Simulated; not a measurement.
A set of 12 reactions (ligand exchange), with CCSD(T)/CBS values in kJ/mol:

| reaction | ΔE |
| --- | --- |
| `[F][Ge]([F])([Cl])[Cl]` + `CC(C)(C)N` → `CC(C)(C)[NH][Ge]([F])([Cl])[Cl]` + H–F | 16.4 |
| `CO[SiH](S)Cl` + CH₃NH₂ → `CN[SiH](S)Cl` + CH₃OH | 33.4 |
| `CBCC` + `BNC` → `BN(C)BC` + `CC` | -97.1 |
| `OB(F)[SiH3]` + `[NH2][AlH2]` → `OB(F)[NH][AlH2]` + SiH₄ | -122.8 |
| `[Cl][Zr]([Cl])([Cl])[Cl]` + NH₃ → `[NH2][Zr]([Cl])([Cl])[Cl]` + HCl | 87.4 |
| `OB(F)[SiH3]` + CH₃NH₂ → `CNB(F)[SiH3]` + H₂O | 2.0 |
| `Cl[CH2][GeH]([Cl])[Cl]` + H₂Se → `[Cl][GeH]([Cl])[SeH]` + `CCl` | -74.0 |
| `[OH][Zn][O][SiH3]` + HCl → `[SiH3][O][Zn][Cl]` + H₂O | -97.6 |
| `C=[CH][AlH][CH3]` + `O[SiH2][SiH3]` → `[CH3][AlH][O][SiH2][SiH3]` + `C=C` | -162.9 |
| `[CH3][In]([NH2])[SiH2][TeH]` + NH₃ → `[CH3][In]([NH2])[NH2]` + `[SiH3][TeH]` | 36.0 |
| `[Li][F]` + HCl → `[Li][Cl]` + H–F | -41.0 |
| `[OH][In]([SH])[O][SiH3]` + `CNB[SiH3]` → `CN([SiH3])B[SiH3]` + `[OH][In]([OH])[SH]` | 77.2 |

Isolated molecules relaxed with PBE0-D4/def2-TZVP; ΔE leaves out vibrations. CCSD(T)/CBS adds triple-zeta CCSD(T) − MP2 to the extrapolated MP2 energy (def2 sets, frozen cores). This one scheme is used for every species. DFT in def2-TZVPP. B3LYP here is the variant with VWN-RPA as its local correlation; programs differ in this. def2 core potentials past Kr. For Ge, In, Li, Se, Te, Zr outer-core shells are correlated without core-valence functions, which leaves a few kJ/mol of doubt a bond. Scalar relativity is left out up to krypton. Each species was taken in one conformer, which may not be the lowest.

Problem. Give the mean, mean absolute and largest difference (level minus CCSD(T)/CBS, kJ/mol) for: PBE0-D4, B3LYP-D4, ωB97X-V, B2PLYP, PBE, r2SCAN, PBE0, HF/def2-TZVPP, SCS-MP2/def2-TZVPP, CCSD(T)/def2-TZVPP, SCS-MP2/def2-QZVPP, HF/CBS(def2), MP2/CBS(def2), CCSD/CBS(def2). (Best estimate.)

Solution. Computed: 
| level | mean | mean absolute | largest |
| --- | --- | --- | --- |
| PBE0-D4 | 2.1 | 4.5 | 12.6 |
| B3LYP-D4 | 1.8 | 3.6 | 9.4 |
| ωB97X-V | 2.3 | 3.5 | 13.0 |
| B2PLYP | 3.1 | 5.5 | 20.2 |
| PBE | 7.2 | 9.5 | 23.6 |
| r2SCAN | 4.1 | 5.2 | 21.4 |
| PBE0 | 4.0 | 5.6 | 19.6 |
| HF/def2-TZVPP | -0.7 | 15.2 | 37.1 |
| SCS-MP2/def2-TZVPP | 0.4 | 4.6 | 9.6 |
| CCSD(T)/def2-TZVPP | 1.0 | 2.4 | 7.6 |
| SCS-MP2/def2-QZVPP | 0.0 | 3.7 | -7.7 |
| HF/CBS(def2) | -0.3 | 16.0 | 40.3 |
| MP2/CBS(def2) | -1.5 | 2.5 | -6.5 |
| CCSD/CBS(def2) | -0.3 | 2.1 | 4.3 |

The largest T1 diagnostic in the set is 0.016, for `[OH][Zn][O][SiH3]` (customary mark 0.02).

CCSD(T)/CBS is a level of theory with its own doubt, and the functionals carry their triple-zeta basis error, so these figures describe this set and don't rank the functionals.

Wall times of runs on species here (2 to 19 atoms): PBE0-D4/def2-TZVPP single point (41 runs), 0.15 to 17 s each on 2 to 6 threads, plus one NVIDIA H100 GPU for 2 of the runs; wB97X-V/def2-TZVPP single point (41 runs), 0.4 to 26 s each on 2 to 6 threads, plus one NVIDIA H100 GPU for 2 of the runs; MP2/def2-QZVPP single point (26 runs), 4.6 to 53 s each on 2 to 6 threads, plus one NVIDIA H100 GPU for 3 of the runs; PBE0-D4/def2-TZVP vibrational analysis (35 runs), 0.8 s to 5.7 min each on 2 to 4 threads, plus one NVIDIA H100 GPU for 2 of the runs. They ran on various AMD EPYC, Arm Neoverse and Intel Xeon processors (where recorded). Some hosts and some GPUs were shared, so the times are rough. The program was a development build.
